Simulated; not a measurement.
Results of a calculation; reference values are marked as such.
Question: The mean radii <r> (bohr) of the occupied orbitals of an atom or ion are listed with their occupations. Level of theory: Dirac Kohn-Sham, XLYP, spin-unpolarised, spherical densities, finite nucleus; Fermi nuclear charge, rms radius of each element as measured or else 0.836 A^(1/3) + 0.57 fm (a radial shooting solver on a logarithmic mesh with Libxc functionals).

orbital      occ.      <r>
1s1/2           2  0.01366
2s1/2           2  0.05655
2p1/2           2  0.04576
2p3/2           4  0.05599
3s1/2           2   0.1472
3p1/2           2   0.1382
3p3/2           4   0.1566
3d3/2           4   0.1351
3d5/2           6   0.1405
4s1/2           2   0.3201
4p1/2           2   0.3183
4p3/2           4   0.3548
4d3/2           4   0.3517
4d5/2           6   0.3626
4f5/2           6   0.3521
4f7/2           8   0.3575
5s1/2           2   0.6680
5p1/2           2   0.6948
5p3/2           4   0.7740
5d3/2           4   0.8683
5d5/2           6   0.8965
6s1/2           2    1.471
6p1/2           2    1.640
6p3/2           4    1.867
5f5/2     1.28571    1.428
5f7/2     1.71429    1.469
7p1/2    0.666667    4.311
7p3/2     1.33333    4.840

Name the element and its charge. Open shells, if any, are shared by 2j + 1.

Answer: Z = 92, uranium, charge +1: U+ in [Rn] 5f3 7p2. The 1s radius gives Z: for a bare nucleus <r> = (2 gamma + 1)/(2Z) with gamma = sqrt(1 - (Z/c)^2), 0.01349 bohr for Z = 92, and screening makes it slightly larger (0.01366 here). The occupations add up to 91, and the charge is Z minus that.

Run time: the calculation behind this took 0.22 s (wall time) on one thread (processor not recorded).
